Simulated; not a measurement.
Cost and result up the ladder for GaH2(CF3) (CH₂F₃Ga) (7 atoms). Charge 0, multiplicity 1. Geometry: r2SCAN-D4/def2-SVP.

```
atom   x (Å)   y (Å)   z (Å)
 Ga1   0.388   0.480  -0.991
  H2  -0.661   0.710  -2.118
  H3   1.883   0.908  -1.043
  C4  -0.269  -0.386   0.705
  F5  -1.279  -1.264   0.519
  F6  -0.749   0.591   1.525
  F7   0.687  -1.039   1.403
```

The program on 4 threads of Arm Neoverse V1 on a shared host. Times are rough, and most runs start from the orbitals of an earlier one. ωB97X-V/def2-TZVP serves as the yardstick here, not as an exact answer. Differences are given only for rows in sets of like size (and for xTB, whose basis is part of the method), since another set adds its own error. Binding counts from free atoms at the same level (Ga doublet, H doublet, C triplet, F doublet; other spins of the atoms weren't run), without zero-point energy or a counterpoise term.

The 6-31G sets use Cartesian d functions. LC-ωPBE has ω = 0.4 bohr⁻¹. B3LYP takes the VWN-RPA correlation. HSE06 is defined as in plane-wave codes, on full-range PBE exchange. Correlated methods freeze 13 core orbitals; core or outer-core shells of Ga are correlated, in sets that lack core-valence functions.

Correlated methods converge slowly with the basis.

```csv
level,functions,binding energy per atom (eV),difference from ωB97X-V/def2-TZVP (eV)
MP2/def2-TZVP,184,3.34,0.00
B3LYP-D4/def2-TZVP,184,3.27,-0.07
CCSD(T)/def2-TZVPP,200,3.24,-0.11
PBE0-D4/def2-TZVP,184,3.31,-0.04
ωB97X-V/def2-TZVP,184,3.35,0.00
LC-ωPBE/def2-TZVP,184,3.36,0.02
LDA (SPW92)/def2-TZVP,184,4.03,0.69
PBE-D4/def2-SVP,98,3.53,–
PBE-D4/def2-TZVP,184,3.44,0.10
HF/6-31G,69,1.87,–
HSE06-D4/def2-TZVP,184,3.31,-0.03
B3LYP-D4/6-31G,69,3.09,–
PBE0-D4/def2-SVP,98,3.38,–
r2SCAN0-D4/def2-TZVP,184,3.23,-0.11
```

Question: Estimate how long each takes.

Answer: HF/6-31G 0.35 s; PBE-D4/def2-SVP 0.8 s; LDA (SPW92)/def2-TZVP 0.85 s; B3LYP-D4/6-31G 0.9 s; PBE0-D4/def2-SVP 1.1 s; PBE-D4/def2-TZVP 1.6 s; LC-ωPBE/def2-TZVP 2 s; MP2/def2-TZVP 2 s; PBE0-D4/def2-TZVP 2.2 s; B3LYP-D4/def2-TZVP 2.3 s; HSE06-D4/def2-TZVP 2.6 s; r2SCAN0-D4/def2-TZVP 4 s; ωB97X-V/def2-TZVP 6 s; CCSD(T)/def2-TZVPP 2 min. On shared hardware such times vary by a factor of up to 3.
